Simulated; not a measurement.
Sg, configuration [Rn] 5f14 6d3 7s2 7p1 (not the ground configuration).

Calculated with a radial shooting solver on a logarithmic mesh with Libxc functionals: scalar-relativistic Kohn-Sham, BLYP, spin-polarised, spherical densities, point nucleus; open shells are filled with parallel spins first (spin-orbit coupling, left out, can overturn this in heavy ions).

Energy parts (eV):
part                       energy
total                 -1103033.96
kinetic                1412638.50
electron-nucleus      -2898000.01
Hartree                 399108.28
exchange-correlation    -16780.73

Orbitals (lengths in bohr, moments of r in powers of bohr; <r^-3> diverges for s and p1/2):
| orbital | occ. | eigenvalue (eV) | <r^2> | <r^-3> | <r^4> |
|---|---|---|---|---|---|
| 1s up | 1 | -166550.4 | 0.0001685 | - | 8.656e-08 |
| 1s down | 1 | -166550.4 | 0.0001685 | - | 8.656e-08 |
| 2s up | 1 | -33017.48 | 0.002473 | - | 0.00001096 |
| 2s down | 1 | -33017.41 | 0.002473 | - | 0.00001096 |
| 2p up | 3 | -25603.57 | 0.002455 | 89440 | 0.00001216 |
| 2p down | 3 | -25603.51 | 0.002455 | 89440 | 0.00001216 |
| 3s up | 1 | -8702.297 | 0.01599 | - | 0.0003880 |
| 3s down | 1 | -8702.276 | 0.01599 | - | 0.0003880 |
| 3p up | 3 | -6710.001 | 0.01854 | 22990 | 0.0005381 |
| 3p down | 3 | -6709.980 | 0.01854 | 22990 | 0.0005381 |
| 3d up | 5 | -5381.998 | 0.01569 | 2178 | 0.0004271 |
| 3d down | 5 | -5381.956 | 0.01569 | 2178 | 0.0004271 |
| 4s up | 1 | -2402.588 | 0.07190 | - | 0.007364 |
| 4s down | 1 | -2402.535 | 0.07190 | - | 0.007364 |
| 4p up | 3 | -1757.735 | 0.08875 | 6500 | 0.01139 |
| 4p down | 3 | -1757.687 | 0.08875 | 6500 | 0.01139 |
| 4d up | 5 | -1251.722 | 0.09572 | 576.0 | 0.01388 |
| 4d down | 5 | -1251.665 | 0.09571 | 576.0 | 0.01388 |
| 4f up | 7 | -760.3449 | 0.08822 | 134.5 | 0.01324 |
| 4f down | 7 | -760.2914 | 0.08821 | 134.5 | 0.01323 |
| 5s up | 1 | -585.0716 | 0.2845 | - | 0.1126 |
| 5s down | 1 | -584.9422 | 0.2846 | - | 0.1126 |
| 5p up | 3 | -374.6821 | 0.3767 | 1769 | 0.2007 |
| 5p down | 3 | -374.5708 | 0.3767 | 1768 | 0.2006 |
| 5d up | 5 | -195.9333 | 0.4967 | 134.6 | 0.3666 |
| 5d down | 5 | -195.8219 | 0.4964 | 134.6 | 0.3657 |
| 5f up | 7 | -32.5554 | 0.8877 | 19.68 | 1.474 |
| 5f down | 7 | -32.2370 | 0.8763 | 19.83 | 1.423 |
| 6s up | 1 | -94.3941 | 1.298 | - | 2.400 |
| 6s down | 1 | -93.7849 | 1.288 | - | 2.361 |
| 6p up | 3 | -43.5647 | 2.110 | 292.7 | 6.633 |
| 6p down | 3 | -42.4095 | 2.087 | 298.4 | 6.494 |
| 6d up | 3 | -6.3987 | 5.730 | 9.896 | 61.40 |
| 6d down | 0 | -4.8909 | 6.071 | 9.760 | 73.18 |
| 7s up | 1 | -9.0065 | 9.122 | - | 128.4 |
| 7s down | 1 | -7.6880 | 9.644 | - | 147.0 |
| 7p up | 1 | -2.2390 | 23.72 | 19.89 | 972.1 |

The highest occupied level is 7p up at -2.239 eV. The configuration is held as typed, so some empty levels lie below it. The density falls to 0.001 e/bohr^3 at r = 5.06 bohr.

Timing: the run behind this needed 0.69 s of wall time on one thread (processor not recorded).
